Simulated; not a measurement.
The gradient vanishes at this geometry of S2H2.

```xyz
4

S     -0.1910    -0.2486    -1.1450
S     -0.1910    -0.2486     1.1450
H      0.9079    -0.3023     0.0000
H     -0.5257     0.7995     0.0000
```
Charge 0, spin multiplicity 1.

Problem. Is this stationary point a minimum or a saddle point for PBE/def2-TZVP, restricted? Give the evidence from the Hessian.

Solution. Saddle of order 2, 1281i, 77i cm⁻¹. Modes (cm⁻¹): 1281i, 77i, 428, 911, 1733, 1863. The lowest imaginary mode moves mainly H4, H3. Stepping along it and relaxing lowers the energy by 58.4 kcal/mol: the atoms rearrange to a network that is a twisted (dihedral 90°) chain H–S–S–H, SMILES SS, and the point group is then C2 (minimum). On the way the two S–H–S bridges open into ordinary terminal S–H bonds.
